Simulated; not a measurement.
Cost and result for the atomization energy of `[NH2][AlH][CH2][SiH2]Cl` (12 atoms, 11 bonds).

```json
{"atom": "N1", "x (Å)": "-1.098", "y (Å)": "-1.827", "z (Å)": "0.504"}
{"atom": "Al2", "x (Å)": "-1.482", "y (Å)": "-0.231", "z (Å)": "-0.137"}
{"atom": "C3", "x (Å)": "-0.141", "y (Å)": "1.194", "z (Å)": "-0.047"}
{"atom": "Si4", "x (Å)": "1.612", "y (Å)": "0.704", "z (Å)": "-0.339"}
{"atom": "Cl5", "x (Å)": "2.215", "y (Å)": "-0.642", "z (Å)": "1.118"}
{"atom": "H6", "x (Å)": "-0.215", "y (Å)": "-2.073", "z (Å)": "0.923"}
{"atom": "H7", "x (Å)": "-1.724", "y (Å)": "-2.616", "z (Å)": "0.503"}
{"atom": "H8", "x (Å)": "-2.912", "y (Å)": "0.003", "z (Å)": "-0.777"}
{"atom": "H9", "x (Å)": "-0.201", "y (Å)": "1.668", "z (Å)": "0.942"}
{"atom": "H10", "x (Å)": "-0.407", "y (Å)": "1.967", "z (Å)": "-0.780"}
{"atom": "H11", "x (Å)": "1.779", "y (Å)": "0.022", "z (Å)": "-1.648"}
{"atom": "H12", "x (Å)": "2.575", "y (Å)": "1.831", "z (Å)": "-0.261"}
```

Total charge 0; spin multiplicity 1. Geometry: relaxed with PBE0-D4/def2-TZVP. It is one conformer, not always the lowest. Program: an electronic-structure code. All runs use 4 threads of an Intel Xeon Platinum 8488C on a shared host. Times are those of one run each, without the atoms' runs, and a repeat can differ threefold. Electronic energies, without spin–orbit coupling; frozen cores. CCSD(T)/CBS adds CCSD(T) − MP2 in def2-TZVPP to the MP2 limit, and its time is that of the two runs behind it. T1 = 0.010. B3LYP takes the VWN-RPA correlation (the form of Gaussian; ORCA's B3LYP/G).

CCSD(T)/CBS is a level of theory with its own doubt, some kJ/mol a heavy atom from the limit and from the frozen cores, so smaller differences don't rank the functionals.

```
                             level  functions  wall time
   PBE-D4/def2-TZVPP (with forces)        286      2.6 s
                PBE0-D4/def2-TZVPP        286      3.1 s
r2SCAN-D4/def2-TZVPP (with forces)        286      4.2 s
 B3LYP-D4/def2-TZVPP (with forces)        286      5.5 s
                 B2PLYP/def2-TZVPP        286      5.5 s
                ωB97X-V/def2-TZVPP        286      7.5 s
  ωB97M-V/def2-TZVPP (with forces)        286       11 s
                    MP2/def2-QZVPP        534       23 s
                CCSD(T)/def2-TZVPP        286      2 min
                 CCSD(T)/CBS(def2)          –    2.4 min
```

(1) What atomization energy does each give, and how far from CCSD(T)/CBS? (An estimate is asked.)

Results:

(1) The calculation gave: 
```csv
level,atomization (kJ/mol),difference from CCSD(T)/CBS,per bond
PBE-D4/def2-TZVPP (with forces),4024.7,7.1,0.6
PBE0-D4/def2-TZVPP,3986.4,-31.2,-2.8
r2SCAN-D4/def2-TZVPP (with forces),4011.8,-5.8,-0.5
B3LYP-D4/def2-TZVPP (with forces),4002.6,-15.0,-1.4
B2PLYP/def2-TZVPP,3954.3,-63.3,-5.8
ωB97X-V/def2-TZVPP,4033.0,15.4,1.4
ωB97M-V/def2-TZVPP (with forces),4028.8,11.2,1.0
MP2/def2-QZVPP,4010.5,-7.1,-0.6
CCSD(T)/def2-TZVPP,3900.9,-116.7,-10.6
CCSD(T)/CBS(def2),4017.6,0.0,0.0
```

From PBE to PBE0 (25 % exact exchange), in def2-TZVPP and without D4, the atomization energy moves by −34.1 kJ/mol: exact exchange takes away binding that semilocal exchange gives to molecules. The D4 term adds +47.9 kJ/mol with B3LYP and +25.5 kJ/mol with PBE0; it sums over pairs of atoms, weighted by their polarisabilities, and B3LYP, whose exchange is more repulsive, gets the larger term. In def2-TZVPP, CCSD(T) changes the Hartree–Fock value by +942.0 kJ/mol (the triples alone add +51.1 kJ/mol) and MP2 changes it by +981.9 kJ/mol; breaking electron pairs costs correlation energy, which Hartree–Fock lacks.
